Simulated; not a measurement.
Cn0.5+, configuration [Rn] 5f14 6d(up 5, down 4.5) 7s2 (fractional occupations, a model configuration).

Method: scalar-relativistic Kohn-Sham, r2SCAN, spin-polarised, spherical densities, finite nucleus; meta-GGA in the generalised Kohn-Sham scheme; Fermi nuclear charge, rms radius 6.07 fm (estimated from 0.836 A^(1/3) + 0.57 fm); computed with a radial shooting solver on a logarithmic mesh with Libxc functionals.

Energy parts (hartree):
part                        energy
total                  -46914.9866
kinetic                 62086.8385
electron-nucleus      -125019.1945
Hartree                 16699.2558
exchange-correlation     -681.8864

Orbitals (lengths in bohr, moments of r in powers of bohr; <r^-3> diverges for s and p1/2):
| orbital | occ. | eigenvalue (hartree) | <r^-3> |
|---|---|---|---|
| 1s up | 1 | -7068.481 | - |
| 1s down | 1 | -7068.481 | - |
| 2s up | 1 | -1440.569 | - |
| 2s down | 1 | -1440.568 | - |
| 2p up | 3 | -1082.323 | 116200 |
| 2p down | 3 | -1082.322 | 116200 |
| 3s up | 1 | -386.7225 | - |
| 3s down | 1 | -386.7223 | - |
| 3p up | 3 | -290.9571 | 30640 |
| 3p down | 3 | -290.9569 | 30640 |
| 3d up | 5 | -232.6341 | 2680 |
| 3d down | 5 | -232.6335 | 2680 |
| 4s up | 1 | -110.7263 | - |
| 4s down | 1 | -110.7256 | - |
| 4p up | 3 | -79.69155 | 8909 |
| 4p down | 3 | -79.69111 | 8908 |
| 4d up | 5 | -57.40859 | 735.6 |
| 4d down | 5 | -57.40793 | 735.5 |
| 4f up | 7 | -36.74881 | 172.1 |
| 4f down | 7 | -36.74808 | 172.1 |
| 5s up | 1 | -28.72490 | - |
| 5s down | 1 | -28.72272 | - |
| 5p up | 3 | -18.48359 | 2509 |
| 5p down | 3 | -18.48182 | 2508 |
| 5d up | 5 | -10.36365 | 184.0 |
| 5d down | 5 | -10.36215 | 184.0 |
| 5f up | 7 | -2.91195 | 31.41 |
| 5f down | 7 | -2.90944 | 31.43 |
| 6s up | 1 | -5.25817 | - |
| 6s down | 1 | -5.25271 | - |
| 6p up | 3 | -2.50709 | 494.9 |
| 6p down | 3 | -2.49599 | 496.6 |
| 6d up | 5 | -0.50240 | 20.31 |
| 6d down | 4.5 | -0.48945 | 20.26 |
| 7s up | 1 | -0.52210 | - |
| 7s down | 1 | -0.51312 | - |

The highest occupied level is 6d down at -13.319 eV. The electron density at the nucleus is 4.052e+07 e/bohr^3 (large components only). Spin moment in Bohr magnetons: 0.5. The spin density at the nucleus is 4.36 e/bohr^3 (1s 0.01, 2s -2.89, 3s 1.73, 4s 3.37, 5s -0.46, 6s -30.63, 7s 33.23). Summed over all electrons, <r^2> = 72.99 bohr^2, which gives a Langevin (diamagnetic) susceptibility term of -57.8 x 10^-6 cm^3/mol. The density falls to 0.001 e/bohr^3 at r = 4.13 bohr.

The run behind this took 0.18 s on one thread (processor not recorded).
